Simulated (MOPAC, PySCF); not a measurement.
(C6H5Si)4S6, neutral singlet in the gas phase. 

Cartesian coordinates (Å):
```xyz
54

Si     1.1642     1.2302     1.2113
Si     1.2334    -1.1652    -1.1849
Si    -1.2316     1.1641    -1.1860
Si    -1.1645    -1.2313     1.2102
S      2.5445     0.0517     0.0220
S     -0.0539     2.5432     0.0064
S     -0.0008    -0.0005     2.5581
S     -2.5437    -0.0528     0.0197
S      0.0546    -2.5442     0.0064
S      0.0016    -0.0004    -2.5311
C      2.2419     2.3092     2.2961
C      2.7880     1.7899     3.4913
C      3.6219     2.5822     4.2936
C      3.9203     3.9001     3.9110
C      3.3839     4.4255     2.7247
C      2.5497     3.6348     1.9205
H      2.5553     0.7581     3.7997
H      4.0395     2.1693     5.2244
H      4.5739     4.5216     4.5422
H      3.6145     5.4588     2.4240
H      2.1310     4.0540     0.9918
C      2.3022    -2.2462    -2.2763
C      1.6914    -3.0284    -3.2830
C      2.4669    -3.8584    -4.1049
C      3.8596    -3.9166    -3.9314
C      4.4759    -3.1437    -2.9349
C      3.7017    -2.3130    -2.1107
H      0.5998    -2.9852    -3.4270
H      1.9822    -4.4630    -4.8866
H      4.4677    -4.5680    -4.5776
H      5.5672    -3.1867    -2.7977
H      4.1928    -1.7100    -1.3304
C     -2.2996     2.2457    -2.2776
C     -3.7000     2.3074    -2.1173
C     -4.4735     3.1388    -2.9413
C     -3.8557     3.9175    -3.9324
C     -2.4621     3.8644    -4.1006
C     -1.6873     3.0336    -3.2789
H     -4.1922     1.6998    -1.3413
H     -5.5654     3.1778    -2.8082
H     -4.4633     4.5696    -4.5784
H     -1.9763     4.4736    -4.8780
H     -0.5950     2.9944    -3.4185
C     -2.2437    -2.3098     2.2940
C     -2.5505    -3.6358     1.9189
C     -3.3865    -4.4258     2.7220
C     -3.9255    -3.8993     3.9067
C     -3.6278    -2.5812     4.2888
C     -2.7922    -1.7896     3.4876
H     -2.1299    -4.0557     0.9914
H     -3.6165    -5.4594     2.4216
H     -4.5805    -4.5202     4.5370
H     -4.0475    -2.1674     5.2183
H     -2.5603    -0.7574     3.7956
```
Charge 0, spin multiplicity 1.

All levels are single points at this geometry (PBE-D3(BJ)/def2-SVP); Pople sets use spherical d functions. Orbital energies aren't observables, and empty levels follow the basis.

PM7 in MOPAC gives HOMO (eV) = -9.13.

Estimate the HOMO (eV) from each of these levels: PBE-D3(BJ)/def2-SVP in PySCF; PBE0-D3(BJ)/def2-SVP in PySCF; HF/STO-3G in PySCF; AM1 in MOPAC; PM3 in MOPAC; PM6 in MOPAC.


```json
[
 {"level": "PBE-D3(BJ)/def2-SVP in PySCF", "HOMO (eV)": "-5.91"},
 {"level": "PBE0-D3(BJ)/def2-SVP in PySCF", "HOMO (eV)": "-7.15"},
 {"level": "HF/STO-3G in PySCF", "HOMO (eV)": "-6.87"},
 {"level": "AM1 in MOPAC", "HOMO (eV)": "-9.82"},
 {"level": "PM3 in MOPAC", "HOMO (eV)": "-9.48"},
 {"level": "PM6 in MOPAC", "HOMO (eV)": "-8.90"}
]
```
